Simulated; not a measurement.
Final energies of cyclohexasilane in kcal/mol relative to the state "singlet", each level at its own relaxed geometry (unnamed code in def2-SVP; open shells unrestricted; singlets unrestricted at PBE, unrestricted at r2SCAN, unrestricted at PBE0). Multiplicity 5 is not shown (unconverged, doubtful, dissociated or too high). A few starts can't show that the lowest structure is among them.

The multiplicity alone is fixed; the levels may sit in different spatial states of the open shells.

The structure taken as zero, at PBE0/def2-SVP:

```xyz
18

Si    -1.3055     1.3345    -1.2580
Si     0.7575     2.0793    -0.4103
Si     2.2269     0.2543    -0.2131
Si     1.3066    -1.3326     1.2578
Si    -0.7568    -2.0799     0.4133
Si    -2.2266    -0.2560     0.2087
H     -1.0804     0.6926    -2.5930
H     -2.2449     2.4865    -1.4410
H      1.3428     3.1336    -1.2986
H      0.5375     2.6746     0.9469
H      2.4017    -0.3759    -1.5611
H      3.5690     0.7078     0.2734
H      2.2455    -2.4843     1.4459
H      1.0806    -0.6856     2.5902
H     -1.3419    -3.1294     1.3075
H     -0.5379    -2.6824    -0.9409
H     -2.4081     0.3741     1.5559
H     -3.5659    -0.7114    -0.2833
```
Charge 0, spin multiplicity 1.

| state | ends at PBE0 as | PBE | r2SCAN | PBE0 |
|---|---|---|---|---|
| triplet | [SiH2][SiH2][SiH2][SiH2][SiH2][SiH2] (C1) | 69.9 | 67.9 | (withheld) |
| singlet | bonds of the start (D3d) | 0.0 | 0.0 | 0.0 |

Problem. Estimate the withheld PBE0 energies.

Solution. 
- triplet, PBE0: 70.7
